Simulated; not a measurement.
Reactions of C2H5BF2 (`CC(F)BF`).

Isolated molecules relaxed with PBE0-D4/def2-TZVP; ΔE leaves out vibrations. CCSD(T)/CBS adds triple-zeta CCSD(T) − MP2 to the extrapolated MP2 energy (def2 sets, frozen cores). This one scheme is used for every species. Functionals use def2-TZVPP. def2 core potentials past Kr. For In outer-core shells are correlated without core-valence functions, which leaves a few kJ/mol of doubt a bond. Each species was taken in one conformer, which may not be the lowest.

| reaction | CCSD/CBS(def2) (kJ/mol) | B2PLYP (kJ/mol) | PBE-D4 (kJ/mol) | CCSD(T)/CBS(def2) (kJ/mol) |
| --- | --- | --- | --- | --- |
| `CC(F)BF` + `[F][InH][SiH3]` → `[CH3][In]([F])[SiH3]` + `FBCF` | -21 | -23 | -21 | -22 |
| `CC(F)BF` + `C=C(N)O` → `C=C(O)BF` + `CC(N)F` | -32 | -32 | -31 | -34 |
| `CC(F)BF` + NH₃ → `NBF` + `CCF` | -140 | -146 | -140 | -139 |
| `CC(F)BF` + `C[Si](C)(F)C#N` → `CBC(C)F` + `C[Si](F)(F)C#N` | -8 | -5 | 0 | -7 |

Largest T1 diagnostic: 0.016, for `[F][InH][SiH3]`.

Wall-clock times of runs on species here: CCSD(T)/def2-TZVPP single point (13 runs), 1.6 s to 5.4 min each. They ran on 2 to 4 threads of various AMD EPYC and Arm Neoverse processors (where recorded). Some shared hosts; development build.
